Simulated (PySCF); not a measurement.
Screening by computed properties: pick the candidate that meets the target.

All species are isolated and taken at one optimised geometry, non-relativistic unless stated. Electronic properties by PySCF.

The conformers computed, where there is a choice (atom-mapped SMILES and torsion angles):
- `[CH3:1][c:2]1[cH:3][c:4]([C:5]([F:6])([F:7])[F:8])[n:9][s:10]1`: C3–C4–C5–F6 -120°
- `[CH2:1]=[CH:2][Si@H:3]([C:4]#[N:5])[CH:6]=[O:7]`: C1–C2–Si3–C4 -49°, C2–Si3–C6–O7 -14°
- `[CH3:1][O:2][c:3]1[n:4][n:5][n:6][cH:7][c:8]1[F:9]`: C1–O2–C3–N4 0°
- `[CH3:1][c:2]1[n:3][s:4][n:5][c:6]1[CH:7]1[CH2:8][CH2:9]1`: N5–C6–C7–C8 34°

The conformers of `O=CO[C@@H]1OCO[C@H](F)O1` aren't listed.

(1) Wanted: lowest singlet excitation between 3.5 eV and 5.7 eV (TDDFT PBE0/def2-SVPD) and HOMO energy above -7.9 eV (PBE0/def2-SVPD), at GFN2-xTB geometries. Which candidate meets both?
A. `C1CN1`
B. `COc1nnncc1F`
C. `CC1=CC(C(F)(F)F)=NS1`
D. `O=CO[C@@H]1OCO[C@H](F)O1`
E. `C=C[Si@H](C#N)C=O`

(2) Wanted: HOMO–LUMO gap between 6 eV and 8.2 eV (PBE0/def2-SVPD) and static isotropic polarisability above 50 au (PBE0/def2-SVPD), at GFN2-xTB geometries. Which candidate meets both?
A. `C1CN1`
B. `C(O[C@@H]1OCO[C@@H](O1)F)=O`
C. `c1(C2CC2)c(C)nsn1`
D. `Cc1cc(C(F)(F)F)ns1`
E. `C=C[Si@H](C#N)C=O`

(3) Wanted: lowest triplet excitation (Tamm–Dancoff) above 3.7 eV (TDA PBE0/def2-SVPD) and electronic spatial extent ⟨r²⟩ about the centre of nuclear charge below 1200 bohr² (PBE0/def2-SVPD), at GFN2-xTB geometries. Which candidate meets both?
A. `Cc1cc(C(F)(F)F)ns1`
B. `Cc1nsnc1C1CC1`
C. `C1CN1`
D. `[Si@@H](C#N)(C=O)C=C`
E. `c1(c(nnnc1)OC)F`

(4) Wanted: smallest rotational constant below 1 GHz (GFN2-xTB) and dipole moment above 4 D (PBE0/def2-SVPD), at GFN2-xTB geometries. Which candidate meets both?
A. `n1sc(cc1C(F)(F)F)C`
B. `n1c(C2CC2)c(ns1)C`
C. `C1CN1`
D. `C=C[Si@H](C#N)C=O`

Answers

(1) B. Computed values:
```
                 species  lowest singlet excitation  HOMO energy
       C=C[Si@H](C#N)C=O                    3.22 eV     -7.65 eV
             COc1nnncc1F                    3.72 eV     -7.27 eV
    CC1=CC(C(F)(F)F)=NS1                    5.52 eV     -8.06 eV
O=CO[C@@H]1OCO[C@H](F)O1                    5.95 eV     -8.81 eV
                   C1CN1                    6.65 eV     -7.09 eV
```

(2) D. Computed values:
| species | HOMO–LUMO gap | static isotropic polarisability |
| --- | --- | --- |
| C=C[Si@H](C#N)C=O | 5.37 eV | 79.0 au |
| c1(C2CC2)c(C)nsn1 | 5.79 eV | 98.4 au |
| Cc1cc(C(F)(F)F)ns1 | 6.43 eV | 83.3 au |
| C1CN1 | 8.05 eV | 31.6 au |
| C(O[C@@H]1OCO[C@@H](O1)F)=O | 8.33 eV | 64.4 au |

(3) C. Computed values:
```csv
species,lowest triplet excitation (Tamm–Dancoff),electronic spatial extent ⟨r²⟩ about the centre of nuclear charge
[Si@@H](C#N)(C=O)C=C,2.49 eV,1031 bohr²
c1(c(nnnc1)OC)F,2.78 eV,1061 bohr²
Cc1nsnc1C1CC1,3.63 eV,1397 bohr²
Cc1cc(C(F)(F)F)ns1,3.82 eV,1729 bohr²
C1CN1,6.39 eV,140 bohr²
```

(4) A. Computed values:
```csv
species,smallest rotational constant,dipole moment
n1sc(cc1C(F)(F)F)C,0.621 GHz,4.85 D
n1c(C2CC2)c(ns1)C,0.832 GHz,2.59 D
C=C[Si@H](C#N)C=O,1.120 GHz,2.84 D
C1CN1,13.707 GHz,1.58 D
```

Run times: 6 timed runs behind this (TDDFT PBE0/def2-SVPD; inputs of 8 to 17 atoms) took 2.8 s to 2 min of wall time each (median 51 s), on one thread of various Arm Neoverse and Intel Xeon processors (where recorded). Some hosts were shared, so the times are rough.
